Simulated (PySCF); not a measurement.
[V(CN)6]3-: V(III) (d2), charge -3. The structure is a model geometry with rigid ligands and bond lengths from ionic radii, not a minimum; coordination octahedral, point group Oh, metal–donor distances 2.04 Å.

The d shell alone is too small an active space for [V(CN)6]3- (an active orbital has only 0.69 squared overlap with the free ion's shell): its levels, fitted parameters, g values and moments show what this model gives and aren't sound predictions.

Method (PySCF 2.14, density fitting): CASSCF(2,5) with orbitals averaged over all microstates of the shell, strongly contracted NEVPT2 on the averaged canonical orbitals; basis x2c-TZVPall on the metal, x2c-SVPall elsewhere; spin-free X2C; IEF-PCM water; spin-orbit coupling by state interaction with the mean-field operator over all roots.

CASSCF energies above the lowest CASSCF root:

```
state  CASSCF / cm⁻¹
 3T1g              0
 1T2g          11745
  1Eg          11972
 1A1g          26926
 3T2g          26992
 3T1g          37650
 1T2g          39624
 1T1g          42976
 3A2g          55729
  1Eg          69197
 1A1g          84665
```

Q: How does dynamic correlation (SC-NEVPT2) move these states?

A: 
```
state  NEVPT2 / cm⁻¹  shift / cm⁻¹
 3T1g              0             0
 1T2g           9630         -2115
  1Eg           9758         -2214
 1A1g          21758         -5168
 3T2g          32214         +5221
 3T1g          39910         +2260
 1T2g          42673         +3049
 1T1g          45600         +2624
 3A2g          65408         +9680
  1Eg          76495         +7298
 1A1g          87063         +2399
```

The ground state is orbitally degenerate in this regular structure, which would distort (Jahn–Teller). NEVPT2 lifts 3T2g from 26992 to 32214 cm⁻¹; on the d shell alone such lifts tend to overshoot. NEVPT2 on the d shell alone tends to put d–d bands too high for such charged or covalently bound ions.

The PySCF run behind this (13 atoms in its input) took 28 s of wall time on one thread of AMD EPYC 9R14, with a peak memory of 0.61 GiB. The host was shared with other jobs, which can slow a run.
